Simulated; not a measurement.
Task: Charge is removed step by step from the 2s down level of neutral oxygen, starting from [He] 2s(up 1, down 1) 2p4. Method: scalar-relativistic Kohn-Sham, PBE, spin-polarised, spherical densities, finite nucleus; open shells are filled with parallel spins first; Fermi nuclear charge, rms radius 2.6991 fm; computed with a radial shooting solver on a logarithmic mesh with Libxc functionals. At the starting occupation the eigenvalue is -21.968 eV. Estimate the energy to remove one whole electron from this level, the eigenvalue at the end, and how far E(n) bends from a straight line.

Result: Delta-SCF 28.683 eV; final eigenvalue -35.631 eV; the deviation from the straight line is -1.714 eV at 0.5 electron removed, the largest on the grid computed. Slater's transition state (half an electron removed) gives 28.626 eV. Integrating minus the eigenvalue over the occupation (Janak's theorem) gives 28.684 eV. In this scalar-relativistic scheme the density is built from large components alone, so the theorem holds only approximately. The mean slope of the eigenvalue, de/dn, is 13.7 eV per electron.

Run times: 5 timed runs behind this needed 0.07 to 0.08 s of wall time each (median 0.08 s), on one thread (processor not recorded).
